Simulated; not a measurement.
Reactions of CH₈AlGeN (`[NH2][AlH][CH2][GeH3]`).

Program: an electronic-structure code. Geometries: PBE0-D4/def2-TZVP. ΔE: electronic, gas phase. CCSD(T)/CBS adds triple-zeta CCSD(T) − MP2 to the extrapolated MP2 energy (def2 sets, frozen cores). This one scheme is used for every species, atoms too. No spin–orbit coupling; open shells (•) take unrestricted orbitals. Spin–orbit coupling would lower the free atoms: a little for Al, C; clearly for Ge. Bonds to Ge, Se are less sure, by a few kJ/mol each and by 10 to 20 or more in all where they break to atoms, as the def2 sets lack core-valence functions. Scalar relativity is left out up to krypton. One conformer a species, not always the lowest.

(1) Order these by ΔE at CCSD(T)/CBS, lowest first. (Best estimate.)
A. `[NH2][AlH][CH2][GeH3]` + H₂ → `[CH3][GeH3]` + `[NH2][AlH2]`
B. `[NH2][AlH][CH2][GeH3]` + `O[SiH2][SiH2]Cl` → `[NH2][AlH][SiH2][SiH2]Cl` + `O[CH2][GeH3]`
C. `[NH2][AlH][CH2][GeH3]` + HCl → `[NH2][AlH][Cl]` + `[CH3][GeH3]`
D. `[NH2][AlH][CH2][GeH3]` + H₂Se → `[NH2][AlH][SeH]` + `[CH3][GeH3]`
E. `[NH2][AlH][CH2][GeH3]` + `BSC` → `B[S][AlH][NH2]` + `C[CH2][GeH3]`
F. `[NH2][AlH][CH2][GeH3]` + `NC[SiH2]S` → `[NH2][AlH][SiH2]S` + `NC[CH2][GeH3]`
G. `[NH2][AlH][CH2][GeH3]` + CH₃NH₂ → `CN[CH2][AlH][NH2]` + GeH₄
H. `[NH2][AlH][CH2][GeH3]` → Al• + C• + Ge• + 8 H• + N•

Largest T1 diagnostic: 0.018, for Al•.

Answers

(1) C (-159.0 kJ/mol), D (-113.9 kJ/mol), E (-88.6 kJ/mol), A (-7.9 kJ/mol), F (+36.0 kJ/mol), G (+84.2 kJ/mol), B (+180.6 kJ/mol), H (+3816.1 kJ/mol).

Wall times of runs on species here (2 to 14 atoms): PBE0-D4/def2-TZVP relaxation (20 runs), 0.15 s to 2 min each; PBE0-D4/def2-TZVP vibrational analysis (15 runs), 0.15 s to 2.7 min each. They ran on 2 to 4 threads of various AMD EPYC, Arm Neoverse and Intel Xeon processors (where recorded). Some hosts were shared with other jobs. The program was a development build.
